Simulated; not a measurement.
Reactions of `[AlH2][SiH]([SiH3])O[SiH3]`.

Gas-phase electronic energies from the program, PBE0-D4/def2-TZVP geometries. CCSD(T)/CBS is the MP2 limit (def2-TZVPP, def2-QZVPP) plus CCSD(T) − MP2 in def2-TZVPP, frozen cores. This one scheme is used for every species. Double bonds are as drawn, so ΔE can hold a change between cis and trans. DFT in def2-TZVPP. For Ge outer-core shells are correlated without core-valence functions, which leaves a few kJ/mol of doubt a bond. Scalar relativity is left out up to krypton. One conformer a species, not always the lowest.

| reaction | PBE0-D4 (kcal/mol) | r2SCAN-D4 (kcal/mol) | CCSD/CBS(def2) (kcal/mol) | CCSD(T)/CBS(def2) (kcal/mol) |
| --- | --- | --- | --- | --- |
| `[AlH2][SiH]([SiH3])O[SiH3]` + `N=CO` → `O/C=N/[SiH3]` + `[AlH2][SiH2]O[SiH3]` | -7.2 | -9.2 | -10.9 | -10.3 |
| `[AlH2][SiH]([SiH3])O[SiH3]` + `C/C=C/N` → `C/C=C\[NH][AlH2]` + `[SiH3]O[SiH2][SiH3]` | -22.1 | -25.1 | -26.1 | -26.0 |
| `[AlH2][SiH]([SiH3])O[SiH3]` + `N[SiH2][GeH3]` → `[AlH2][NH][SiH2][GeH3]` + `[SiH3]O[SiH2][SiH3]` | -23.2 | -26.2 | -27.3 | -27.1 |
| `[AlH2][SiH]([SiH3])O[SiH3]` + `SBS` → `[AlH2][S]BS` + `[SiH3]O[SiH2][SiH3]` | -23.2 | -24.8 | -25.7 | -25.8 |
| `[AlH2][SiH]([SiH3])O[SiH3]` + `N[BH][GeH3]` → `N[B]([SiH3])[GeH3]` + `[AlH2][SiH2]O[SiH3]` | 4.8 | 4.5 | 3.5 | 3.6 |
| `[AlH2][SiH]([SiH3])O[SiH3]` + `NB(F)F` → `FB(F)N[SiH3]` + `[AlH2][SiH2]O[SiH3]` | -5.4 | -7.4 | -10.4 | -9.6 |
| `[AlH2][SiH]([SiH3])O[SiH3]` + `OC=S` → `[AlH2][O]C=S` + `[SiH3]O[SiH2][SiH3]` | -29.2 | -32.4 | -34.6 | -33.9 |
| `[AlH2][SiH]([SiH3])O[SiH3]` + `N=C=O` → `O=C=[N][AlH2]` + `[SiH3]O[SiH2][SiH3]` | -32.4 | -35.2 | -37.4 | -36.3 |
| `[AlH2][SiH]([SiH3])O[SiH3]` + `O[Si](O)(O)O` → `O[Si](O)(O)[O][AlH2]` + `[SiH3]O[SiH2][SiH3]` | -34.7 | -38.3 | -40.2 | -39.4 |
| `[AlH2][SiH]([SiH3])O[SiH3]` + `[NH2][Al]([OH])[F]` → `[NH2][Al]([F])[O][SiH3]` + `[AlH2][SiH2]O[SiH3]` | -21.5 | -24.2 | -27.3 | -25.9 |

Largest T1 diagnostic: 0.018, for `N=C=O`.

Wall times of runs on species here (4 to 14 atoms): PBE0-D4/def2-TZVPP single point (23 runs), 0.85 to 7 s each on 2 to 4 threads; MP2/def2-QZVPP single point (19 runs), 5.5 to 64 s each on 2 to 4 threads; CCSD(T)/def2-QZVPP single point (4 runs), 28 s to 9.2 min each on 2 threads, plus one NVIDIA H100 GPU for one of the runs; PBE0-D4/def2-TZVP vibrational analysis (20 runs), 16 s to 6 min each on 2 to 4 threads. They ran on various AMD EPYC, Arm Neoverse and Intel Xeon processors (where recorded). Some hosts and some GPUs were shared with other jobs. The program was a development build.
